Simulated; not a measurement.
The gradient vanishes at this geometry of GaH3.

```xyz
4

Ga     0.0000     0.0000     0.0000
H      0.6638    -0.4398     1.3432
H     -0.3236     1.5062    -0.2546
H     -0.3403    -1.0665    -1.0886
```
Charge 0, spin multiplicity 1.

Q: Is this stationary point a minimum or a saddle point for r2SCAN/def2-TZVP, unrestricted? Give the evidence from the Hessian.

A: Minimum. Vibrational wavenumbers (cm⁻¹): 730, 763, 763, 1980, 1988, 1988. No other multiplicity that converged ends lower. At this point <S²> = 0.00.
